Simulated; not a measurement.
Gas-phase electronic energies from the program, PBE0-D4/def2-TZVP geometries. CCSD(T)/CBS adds triple-zeta CCSD(T) − MP2 to the extrapolated MP2 energy (def2 sets, frozen cores). Functionals use def2-TZVPP. B3LYP here is the variant with VWN-RPA as its local correlation; programs differ in this. One conformer a species, not always the lowest.

`CO[Si](C)(N)F` + `F[SiH2]P` → `C[SiH](F)P` + `CO[SiH](N)F`  (formal exchange of groups at a C–Si bond)

| level | ΔE (kcal/mol) | difference from CCSD(T)/CBS |
| --- | --- | --- |
| PBE0-D4 | 0.2 | 0.2 |
| B3LYP-D4 | 0.3 | 0.3 |
| ωB97X-V | 0.2 | 0.2 |
| ωB97M-V | 0.2 | 0.2 |
| B2PLYP | -0.1 | -0.1 |
| PBE0 | 0.0 | 0.0 |
| B3LYP | -0.1 | -0.1 |
| HF/def2-TZVPP | 0.0 | 0.0 |
| MP2/def2-TZVPP | -0.1 | -0.1 |
| CCSD/def2-TZVPP | 0.3 | 0.3 |
| CCSD(T)/def2-TZVPP | 0.3 | 0.3 |
| MP2/def2-QZVPP | -0.2 | -0.2 |
| SCS-MP2/def2-QZVPP | -0.2 | -0.2 |
| HF/CBS(def2) | -0.1 | -0.1 |
| MP2/CBS(def2) | -0.3 | -0.3 |
| CCSD/CBS(def2) | 0.0 | 0.0 |
| CCSD(T)/CBS | 0.0 | 0 |

Largest T1 diagnostic among the species: 0.013.

CCSD(T)/CBS has its own doubt, a few kJ/mol and more with outer-core shells, so smaller differences from it don't rank the levels.

Wall-clock times of runs on species here: PBE0-D4/def2-TZVP vibrational analysis (3 runs), 61 s to 2.9 min each. They ran on 2 to 4 threads of Arm Neoverse V1 (where recorded). Some shared hosts; development build.
